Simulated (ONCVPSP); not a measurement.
# LDA (Perdew-Wang 92) ONCV dataset for Dy, scalar-relativistic all-electron reference.

ONCVPSP 4.0.1 input, shortened (lines: element, Z, core and valence counts, functional; n l f; lmax; l rc ep ncon nbas qcut; lloc lpopt rc5 dvloc0; l nproj debl; icmod fcfact rcfact), LDA (Perdew-Wang 92), scalar-relativistic:

```
  Dy 66.00   10    4  -001012      upf
    1    0    2.00
    2    0    2.00
    2    1    6.00
    3    0    2.00
    3    1    6.00
    3    2   10.00
    4    0    2.00
    4    1    6.00
    4    2   10.00
    5    0    2.00
    4    3   10.00
    5    1    6.00
    6    0    1.00
    6    1    1.00
    3
    0    3.65    0.00    4    7    1.90
    1    2.20    0.00    4    7    4.80
    2    3.90    0.33    4    8    2.10
    3    1.35    0.00    4    9   10.50
    4    5    1.15    0.00
    0    1    3.70
    1    2    3.70
    2    2    0.60
    3    2    3.00
    3    2.00    1.20
```

All-electron outer shells of the reference configuration (LDA (PZ), scalar-relativistic, ld1.x):

```tsv
shell	level (eV)	outermost node (bohr)	outermost maximum (bohr)
5s	-50.55	0.63	1.16
5p	-26.95	0.67	1.33
4f	-4.77	–	0.54
6s	-4.74	1.57	3.31
6p	-1.85	1.91	4.64
```

(1) Does this generation succeed?

Results:

(1) No. ONCVPSP 4.0.1 stopped with "sratom123: lschfb convergence ERROR n,l,iter= 4 3 4": the all-electron bound-state solver failed for one shell.

Timing: the ONCVPSP run behind this lasted 0.19 s of wall time on one thread (processor not recorded).
